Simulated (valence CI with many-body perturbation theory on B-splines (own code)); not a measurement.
Ac²⁶⁺: one-electron terms

Level of theory: configuration interaction combined with many-body perturbation theory (CI+MBPT): three valence electrons over a frozen Dirac-Fock core [Kr] 4d10 4f14, radial functions for each j: 11 s, 11 p, 10 d, 8 f, 5 g, 2 h, with the one-electron correlation potential Σ1, the two-electron term Σ2, the three-electron term Σ3, Breit, model QED; selected CI, second order for the rest, scaled by the run's own slope (own B-spline code, finite nucleus).

No measured spectrum was set against this ion. As an estimate, large intervals hold to a few tenths of a per cent, small ones and those within an open d or f shell to about a per cent. The list stops below the first excitations out of the core.

These are the spectroscopic orbitals of the CI (the correlating ones are not listed), shaped by the core and the other valence electrons. h is the expectation value of the core's Dirac-Fock operator, without the valence repulsion; Σ1 is computed up to l = 3 at one energy for each symmetry, that of its lowest orbital but kept below the first core excitation, so for empty shells it is not the orbital's own correlation shift; Breit and QED include the response of the core.

```tsv
Orbital	h (hartree)	Σ1 (cm⁻¹)	Breit (cm⁻¹)	QED (cm⁻¹)	⟨r⟩ (bohr)
5s1/2	-34.04	-24744	6572	5487	0.6640
6s1/2	-20.349	-8103	2883	2405	1.110
7s1/2	-13.604	-3818	1506	1276	1.666
8s1/2	-9.748	-2156	901	764	2.330
9s1/2	-7.331	-1349	582	495	3.105
10s1/2	-5.7145	-904	398	339	3.992
5p1/2	-31.754	-24204	10008	520	0.6818
6p1/2	-19.232	-7981	4395	227	1.147
7p1/2	-12.978	-3866	2351	124	1.718
8p1/2	-9.3623	-2214	1426	75.0	2.398
9p1/2	-7.0766	-1398	931	49.0	3.189
10p1/2	-5.5381	-944	642	33.8	4.092
5p3/2	-29.61	-19071	5059	820	0.7342
6p3/2	-18.237	-6739	2305	373	1.212
7p3/2	-12.427	-3359	1433	206	1.796
8p3/2	-9.0238	-1955	879	127	2.490
9p3/2	-6.8537	-1248	578	83.3	3.295
10p3/2	-5.3835	-849	401	57.8	4.211
5d3/2	-26.018	-15706	3525	-224	0.7750
6d3/2	-16.445	-6058	1693	-107	1.284
7d3/2	-11.4	-3169	965	-60.5	1.899
8d3/2	-8.3806	-1899	605	-37.7	2.623
9d3/2	-6.4242	-1236	405	-25.1	3.458
5d5/2	-25.616	-14746	2222	-27.2	0.7890
6d5/2	-16.248	-5773	1064	-12.7	1.301
7d5/2	-11.287	-3034	620	-7.1	1.919
8d5/2	-8.3098	-1823	388	-4.3	2.646
9d5/2	-6.3767	-1189	259	-2.8	3.485
5f5/2	-21.273	-11085	795	-173	0.8558
6f5/2	-14.076	-5016	441	-91.0	1.408
7f5/2	-10.032	-2798	267	-54.2	2.068
8f5/2	-7.5162	-1740	174	-34.9	2.838
5f7/2	-21.175	-10804	223	-105	0.8608
6f7/2	-14.025	-4891	120	-55.7	1.414
7f7/2	-10.002	-2726	72.8	-33.2	2.075
8f7/2	-7.4966	-1694	46.8	-21.4	2.846
5g7/2	-17.396		93.2	-16.3	0.9248
6g7/2	-12.131		55.9	-15.5	1.509
7g7/2	-8.8978		32.0	-11.7	2.209
5g9/2	-17.392		-69.4	-5.1	0.9253
6g9/2	-12.127		-65.8	-7.9	1.510
7g9/2	-8.8939		-49.0	-6.5	2.211
6h9/2	-11.663				1.430
6h11/2	-11.661				1.431
```

Among the shells of the start configuration 5s2 5p1, Σ1 is largest in size for 5s1/2, where it is 0.33 % of h.

Lowest root of each symmetry, sizes in configuration state functions:

| J | Parity | Roots | Reference | Variational | Second order | Change by selected CI (cm⁻¹) | Change by second order (cm⁻¹) |
| --- | --- | --- | --- | --- | --- | --- | --- |
| 1/2 | even | 3 | 87 | 4171 | 10956 | -1691 | -1 |
| 3/2 | even | 3 | 140 | 6805 | 19817 | -758 | -2 |
| 5/2 | even | 2 | 151 | 6950 | 21274 | -1236 | -4 |
| 1/2 | odd | 1 | 71 | 2049 | 9063 | -1995 | -2 |
| 3/2 | odd | 2 | 119 | 5010 | 18097 | -1861 | -2 |

The calculation behind this took 1.7 min (wall time) on one thread of Arm Neoverse V2. The host was shared with other jobs, which can slow a run.
